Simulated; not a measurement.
Consider the formal exchange of groups at the Si–C bond: `OC[SiH2][SiH3]` + `C[CH](C)[InH2]` → `[SiH3][SiH2][InH2]` + `CC(C)CO`.

Program: an electronic-structure code. Geometries: PBE0-D4/def2-TZVP. ΔE: electronic, gas phase. CCSD(T)/CBS is the MP2 limit (def2-TZVPP, def2-QZVPP) plus CCSD(T) − MP2 in def2-TZVPP, frozen cores. Functionals use def2-TZVPP. B3LYP here is the variant with VWN-RPA as its local correlation; programs differ in this. Elements past krypton have def2 core potentials. For In outer-core shells are correlated without core-valence functions, which leaves a few kJ/mol of doubt a bond. Each species was taken in one conformer, which may not be the lowest.

(1) Is it downhill or uphill in electronic energy at CCSD(T)/CBS, and by how much? (An estimate is asked.)

(2) What do these levels give: PBE-D4, PBE0-D4, B3LYP-D4, ωB97M-V, PBE, HF/def2-TZVPP, MP2/def2-TZVPP, SCS-MP2/def2-TZVPP, CCSD/def2-TZVPP, CCSD(T)/def2-TZVPP, HF/def2-QZVPP, HF/CBS(def2)? (Best estimate.)

Largest T1 diagnostic among the species: 0.014.

Answers

(1) The program gave: Downhill: ΔE = -0.78 eV.

(2) Computed: PBE-D4 -0.80, PBE0-D4 -0.87, B3LYP-D4 -0.77, ωB97M-V -0.81, PBE -0.80, HF/def2-TZVPP -0.91, MP2/def2-TZVPP -0.77, SCS-MP2/def2-TZVPP -0.76, CCSD/def2-TZVPP -0.83, CCSD(T)/def2-TZVPP -0.81, HF/def2-QZVPP -0.90, HF/CBS(def2) -0.90 eV.

In def2-TZVPP, CCSD(T) changes the Hartree–Fock value by +0.10 eV (the triples alone add +0.02 eV) and MP2 changes it by +0.13 eV. From PBE to PBE0 (25 % exact exchange), in def2-TZVPP and without D4, ΔE moves by −0.07 eV.

Wall-clock times of runs on species here (10 to 15 atoms): PBE-D4/def2-TZVPP single point (4 runs), 2.5 to 6 s each on 2 to 4 threads; PBE0-D4/def2-TZVP vibrational analysis (2 runs), 3 to 10 min each on 2 threads. They ran on various Arm Neoverse and Intel Xeon processors (where recorded). Some hosts were shared, so the times are rough. The program was a development build.
